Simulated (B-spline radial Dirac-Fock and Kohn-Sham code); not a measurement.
# Binding energies of Ra in different valence configurations

Model: ΔSCF Dirac-Fock with Breit, self-energy and vacuum polarisation, finite nucleus, configuration average. Program: a radial B-spline solver. Electron correlation is not included.

Reference: the tabulated ground configuration [Rn] 7s2, with 2p1/2 18491.7 eV, 3p3/2 3799.5 eV, 3d3/2 3258.2 eV, 5s 265.2 eV, 5d3/2 80.26 eV, 6p1/2 24.78 eV, Kα1 88464.4 eV, Kβ1 100117.2 eV, Lα1 12336.8 eV, Lβ2 14836.4 eV.

Shifts from the reference in eV.

| configuration | average energy | 2p1/2 | 3p3/2 | 3d3/2 | 5s | 5d3/2 | 6p1/2 | Kα1 | Kβ1 | Lα1 | Lβ2 |
| --- | --- | --- | --- | --- | --- | --- | --- | --- | --- | --- | --- |
| [Rn] 6d2 | +3.73 | -2.02 | -2.03 | -2.02 | -2.04 | -1.95 | -1.57 | +0.13 | +0.13 | -0.01 | -0.04 |
| [Rn] 6d1 7s1 | +1.67 | -1.17 | -1.18 | -1.18 | -1.20 | -1.13 | -0.91 | +0.06 | +0.06 | -0.01 | -0.03 |
| [Rn] 7s1 7p1 | +1.55 | +1.19 | +1.20 | +1.19 | +1.14 | +1.18 | +1.14 | -0.01 | -0.02 | 0.00 | 0.00 |

Values without a named source are computed, but for edge energies of neutral atoms, which are taken from tables.
